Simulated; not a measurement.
Reactions of C2H7BrSi, SMILES `C[SiH2]CBr`.

Gas-phase electronic energies from the program, PBE0-D4/def2-TZVP geometries. CBS: MP2 limit from def2 TZ/QZ plus the TZ coupled-cluster correction, frozen cores. This one scheme is used for every species. Functionals use def2-TZVPP. For Br, Se outer-core shells are correlated without core-valence functions, which leaves a few kJ/mol of doubt a bond. Scalar relativity is left out up to krypton. One conformer a species, not always the lowest.

| reaction | ωB97M-V (eV) | r2SCAN-D4 (eV) | ωB97X-V (eV) | B2PLYP (eV) | CCSD(T)/CBS(def2) (eV) |
| --- | --- | --- | --- | --- | --- |
| `C[SiH2]CBr` + H–F → `C[SiH2]F` + `CBr` | -1.47 | -1.49 | -1.49 | -1.56 | -1.41 |
| `C[SiH2]CBr` + dimethylamine → `C[SiH2]N(C)C` + `CBr` | -0.52 | -0.51 | -0.52 | -0.53 | -0.50 |
| `C[SiH2]CBr` + `B[Se]C=C` → `B[Se][SiH2]C` + `C=CCBr` | -0.70 | -0.70 | -0.70 | -0.70 | -0.72 |
| `C[SiH2]CBr` + `BOC(=C)N` → `BO[SiH2]C` + `C=C(N)CBr` | -1.37 | -1.34 | -1.36 | -1.43 | -1.44 |
| `C[SiH2]CBr` + `[BH2][AlH][OH]` → `[BH2][AlH][O][SiH2]C` + `CBr` | -1.19 | -1.21 | -1.21 | -1.27 | -1.19 |
| `C[SiH2]CBr` + `N[Si](O)(F)Br` → `BrC[SiH2]Br` + `C[Si](N)(O)F` | -0.09 | -0.08 | -0.09 | -0.11 | -0.10 |
| `C[SiH2]CBr` + `BSCO` → `B[SiH2]CBr` + `CSCO` | 1.82 | 1.85 | 1.73 | 1.81 | 1.79 |
| `C[SiH2]CBr` + `BSC(F)[SiH3]` → `BS[SiH2]C` + `FC([SiH3])CBr` | -0.70 | -0.72 | -0.71 | -0.71 | -0.71 |
| `C[SiH2]CBr` + `BO` → `OBCBr` + `C[SiH3]` | -0.14 | -0.18 | -0.14 | -0.17 | -0.13 |
| `C[SiH2]CBr` + `[NH2][AlH2]` → `C[SiH2][NH][AlH2]` + `CBr` | -0.60 | -0.60 | -0.61 | -0.64 | -0.60 |

Largest T1 diagnostic: 0.014, for `BOC(=C)N`.

Wall times of runs on species here (2 to 16 atoms): PBE0-D4/def2-TZVPP single point (28 runs), 0.15 to 6.5 s each on 2 to 4 threads, plus one NVIDIA H100 GPU for one of the runs; CCSD(T)/def2-TZVPP single point (28 runs), 0.25 s to 3.9 min each on 2 to 4 threads, plus one NVIDIA H100 GPU for 3 of the runs. They ran on various AMD EPYC, Arm Neoverse and Intel Xeon processors (where recorded). Some hosts and some GPUs were shared, and the program was a development build.
